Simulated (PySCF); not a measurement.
Zero-point energy (kcal/mol) of eight silicon and germanium compounds: PBE-D3(BJ) beside B3LYP-D3(BJ), computed with PySCF for isolated molecules in the bases named; differences from unrounded values. The eight are the first of their class met in an unordered collection, after screening for sound electronic states; none was chosen by its value. Each level has its own optimised geometry.

```csv
molecule,basis,B3LYP-D3(BJ),PBE-D3(BJ),difference
"F4H2SSi2, SMILES F[SiH2]S[Si](F)(F)F",def2-SVP,20.58,19.92,-0.66
"C₂H₆F₂Ge, SMILES [CH3][Ge]([CH3])([F])[F]",def2-SVP,48.51,47.30,-1.22
"CH₈N₂Si, SMILES C[SiH](N)N",def2-SVP,60.74,59.36,-1.38
"CH4ClGeNSi, SMILES Cl[Si@H]1N=[CH][GeH2]1",def2-SVP,29.04,28.06,-0.98
"CH₅FO₂Si₂, SMILES F[Si@H]1OC[SiH2]O1",def2-SVP,42.00,40.62,-1.37
"C2H5ClOSi2, SMILES O[SiH2]C#C[SiH2]Cl",def2-SVP,38.09,36.86,-1.23
"CH5ClGeO2, SMILES [CH3][Ge]([OH])([OH])[Cl]",def2-SVP,40.75,39.72,-1.03
"CH3Cl3Si, SMILES C[Si](Cl)(Cl)Cl",def2-SVP,26.56,25.92,-0.64
```

PBE-D3(BJ) lies below B3LYP-D3(BJ) in 8 and above it in 0 of the eight; the mean signed difference is -1.06 and the largest -1.38 kcal/mol.
